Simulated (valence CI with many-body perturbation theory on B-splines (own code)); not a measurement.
Hyperfine factors and g values of Hs⁶⁷⁺

Computed by configuration interaction combined with many-body perturbation theory (CI+MBPT): five valence electrons over a frozen Dirac-Fock core [Kr], a basis of 7 s, 7 p, 8 d, 6 f, 4 g, 1 h functions for each j, with the one-electron correlation potential Σ1, the two-electron term Σ2, the three-electron term Σ3, Breit, model QED; selected CI, second order for the rest, scaled by the run's own slope (own B-spline code, finite nucleus).

The last digits are not significant, and no measured levels were compared; by estimate large intervals hold to a few tenths of a per cent, small ones and those within an open d or f shell to about a per cent. Excitations out of the core, of the other parity, are not computed and may begin above about 240 eV (a cautious bound); beyond it only levels of the ground parity were kept, without lifetimes.

A/g_I is the dipole constant over the nuclear g factor μ/I (μ in nuclear magnetons, uniformly magnetised nucleus), B/Q the quadrupole constant per barn. Both hold the static response of the core; the bare values leave it out. Large factors of s and p1/2 electrons are usually good to 5 to 10 %; those of open d and f shells near neutrality can be off by tens of per cent, and small factors of p3/2, d and f electrons come from cancelling terms and can be off by a factor of two or in sign, in half-filled shells by more. B is blank for J = 1/2, where it vanishes, and for nearly pure S terms. Energies count from the lowest level.

Levels are named by their leading jj configuration (3d3/2^4 stands for four electrons in 3d with j = 3/2), which in mixed levels can hold well under half, so a name can repeat and another be missing. Letters in brackets count levels of one name in rising energy.

```
                      Level  E (Ry)      g  A/g_I (MHz)  A/g_I bare  B/Q (MHz/b)  B/Q bare
      (4d3/2^4 4d5/2) J=5/2   0.000  1.214        42600       45400        99000     94500
(4d3/2^3 4d5/2^2) J=5/2 [a]   8.933  1.310        20900       24500        28300     26600
(4d3/2^3 4d5/2^2) J=7/2 [a]   9.470  1.168        47900       50100       117000    113000
(4d3/2^3 4d5/2^2) J=3/2 [a]   9.569  1.100        67700       69500        88600     85400
   (4d3/2^3 4d5/2^2) J=11/2   9.572  1.085        67100       68600       -23100    -23800
    (4d3/2^3 4d5/2^2) J=9/2   9.836  1.124        58500       60300       112000    107000
(4d3/2^3 4d5/2^2) J=5/2 [b]  10.037  1.115        60700       62500       -12200    -11500
(4d3/2^3 4d5/2^2) J=7/2 [b]  10.221  1.050        75100       76300      -132000   -128000
    (4d3/2^3 4d5/2^2) J=1/2  10.295  1.675       -46500      -39000                       
(4d3/2^3 4d5/2^2) J=3/2 [b]  11.178  0.812       122000      121000      -128000   -124000
(4d3/2^2 4d5/2^3) J=5/2 [a]  18.332  1.347         9260       13000         2660      2590
(4d3/2^2 4d5/2^3) J=7/2 [a]  18.792  1.206        40300       42800        -1420     -1380
   (4d3/2^2 4d5/2^3) J=11/2  18.842  1.093        64500       66000          685       705
(4d3/2^2 4d5/2^3) J=9/2 [a]  18.921  1.140        54400       56400        -4200     -4070
   (4d3/2^2 4d5/2^3) J=13/2  19.122  1.065        70400       71700        -6.79      32.8
(4d3/2^2 4d5/2^3) J=1/2 [a]  19.146  0.396       214000      209000                       
(4d3/2^2 4d5/2^3) J=3/2 [a]  19.236  1.152        52300       54400         -150      -219
(4d3/2^2 4d5/2^3) J=5/2 [b]  19.269  1.017        80500       81300        -4230     -4010
(4d3/2^2 4d5/2^3) J=9/2 [b]  19.557  1.099        63300       64900          864       840
(4d3/2^2 4d5/2^3) J=7/2 [b]  19.662  0.980        88600       89100        -2550     -2450
(4d3/2^2 4d5/2^3) J=3/2 [b]  19.734  0.865       113000      112000         5150      5090
(4d3/2^2 4d5/2^3) J=5/2 [c]  19.743  1.050        73400       74600         3020      2820
(4d3/2^2 4d5/2^3) J=1/2 [b]  20.058  1.729       -69600      -62200                       
(4d3/2^2 4d5/2^3) J=7/2 [c]  20.092  1.024        79400       80300         2190      2090
(4d3/2^2 4d5/2^3) J=9/2 [c]  20.512  1.101        62900       64500        11900     11500
(4d3/2^2 4d5/2^3) J=3/2 [c]  21.191  1.175        47300       49600       -10400    -10200
(4d3/2^2 4d5/2^3) J=5/2 [d]  21.445  1.173        47500       49800         9090      8840
  (4d3/2 4d5/2^4) J=5/2 [a]  28.317  1.270        23600       26600       -32100    -30300
  (4d3/2 4d5/2^4) J=7/2 [a]  28.804  1.176        47200       49500      -122000   -118000
     (4d3/2 4d5/2^4) J=11/2  28.909  1.074        67800       69100        22900     23600
  (4d3/2 4d5/2^4) J=3/2 [a]  28.922  1.040        71100       71900       -90100    -86800
      (4d3/2 4d5/2^4) J=9/2  29.201  1.116        58900       60700      -120000   -116000
  (4d3/2 4d5/2^4) J=5/2 [b]  29.418  1.108        60600       62200        17600     16800
  (4d3/2 4d5/2^4) J=7/2 [b]  29.583  1.029        76700       77600       140000    135000
      (4d3/2 4d5/2^4) J=1/2  29.804  1.492       -37100      -32700                       
  (4d3/2 4d5/2^4) J=3/2 [b]  30.650  0.838       121000      120000       135000    131000
```

Cost: the calculation behind this needed 3.3 min of wall time on one thread of Intel Xeon at 2.3 GHz. The host was shared with other jobs.
